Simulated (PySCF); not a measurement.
C3H5N2, SMILES c1c[nH][nH+]c1, charge +1. Atoms are numbered in the order given.

```xyz
10

C      0.0000     0.0000     1.2368
C      0.0000    -1.1135     0.3965
N      0.0000    -0.6719    -0.8746
N      0.0000     0.6719    -0.8746
C      0.0000     1.1135     0.3965
H      0.0000     0.0000     2.3235
H      0.0000    -2.1796     0.6153
H      0.0000    -1.2046    -1.7442
H      0.0000     1.2046    -1.7442
H      0.0000     2.1796     0.6153
```
Charge +1, spin multiplicity 1.

Geometry: TPSSh-D3(BJ)/def2-SVP. The isomer is the one that the SMILES or the coordinates give; other isomers of the formula were not compared.

Two levels are set side by side: PBE/pcSseg-1 (PySCF) and KT2/pcSseg-1 (PySCF). GIAO shifts against NH3 (¹⁵N), TMS (¹H), TMS (¹³C) at the same level; non-relativistic, no solvent, atoms listed together averaged. Differences are taken from unrounded values.

```csv
quantity,KT2
δ(¹³C) of C1 (ppm),111.7
"δ(¹³C) of C2, C5 (ppm)",134.5
"δ(¹⁵N) of N3, N4 (ppm)",197.8
δ(¹H) of H6 (ppm),7.76
"δ(¹H) of H7, H10 (ppm)",8.58
"δ(¹H) of H8, H9 (ppm)",10.09
```

**Question.** What does PBE give, and how far is it from KT2? (An estimate is asked for; the answer gives what the named calculation found.)

**Answer.** 
| quantity | PBE | PBE minus KT2 |
|---|---|---|
| δ(¹³C) of C1 (ppm) | 120.2 | 8.6 |
| δ(¹³C) of C2, C5 (ppm) | 141.5 | 7.1 |
| δ(¹⁵N) of N3, N4 (ppm) | 207.5 | 9.7 |
| δ(¹H) of H6 (ppm) | 7.82 | 0.06 |
| δ(¹H) of H7, H10 (ppm) | 8.57 | -0.01 |
| δ(¹H) of H8, H9 (ppm) | 10.01 | -0.08 |

Rough cost on one machine, each run with all the roots and properties that it gave: KT2 against PBE within a factor of 2.
